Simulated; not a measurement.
Reactions of CH6OSeSi, SMILES `C[Se][SiH2]O`.

Program: an electronic-structure code. Geometries: PBE0-D4/def2-TZVP. ΔE: electronic, gas phase. CCSD(T)/CBS is the MP2 limit (def2-TZVPP, def2-QZVPP) plus CCSD(T) − MP2 in def2-TZVPP, frozen cores. This one scheme is used for every species. Open shells (•) are unrestricted, without spin–orbit coupling. For Se outer-core shells are correlated without core-valence functions, which leaves a few kJ/mol of doubt a bond. Scalar relativity is left out up to krypton. One conformer a species, not always the lowest.

(1) Order these by ΔE at CCSD(T)/CBS, lowest first. (An estimate is asked.)
A. `C[Se][SiH2]O` → `[CH2]` (triplet) + `O[SiH2][SeH]`
B. `C[Se][SiH2]O` + CH₃OH → `CO[SiH2][Se]C` + H₂O
C. `C[Se][SiH2]O` → `[OH]`• + `C[Se][SiH2]`•
D. `C[Se][SiH2]O` + `N[SiH](C=O)CCl` → `C[Se][SiH2]Cl` + `N[SiH](C=O)CO`
E. `C[Se][SiH2]O` + H₂ → `C[Se][SiH3]` + H₂O
F. `C[Se][SiH2]O` + `CO[SiH2]Cl` → `O[SiH2]O[SiH2]Cl` + `C[Se]C`
G. `C[Se][SiH2]O` + H₂ → `O[SiH2][SeH]` + CH₄
H. `C[Se][SiH2]O` + `CC=S` → `C[Se]CC=S` + `O[SiH3]`

Largest T1 diagnostic: 0.016, for `CC=S`.

## Answers

(1) F (-120.2 kJ/mol), G (-77.2 kJ/mol), B (-10.2 kJ/mol), D (+37.0 kJ/mol), E (+70.1 kJ/mol), H (+94.4 kJ/mol), A (+426.0 kJ/mol), C (+533.2 kJ/mol).

Wall times of runs on species here: PBE0-D4/def2-TZVP vibrational analysis (15 runs), 0.15 s to 4 min each. They ran on 2 to 4 threads of AMD EPYC 7R13 or Arm Neoverse V1 (where recorded). Some shared hosts; development build.
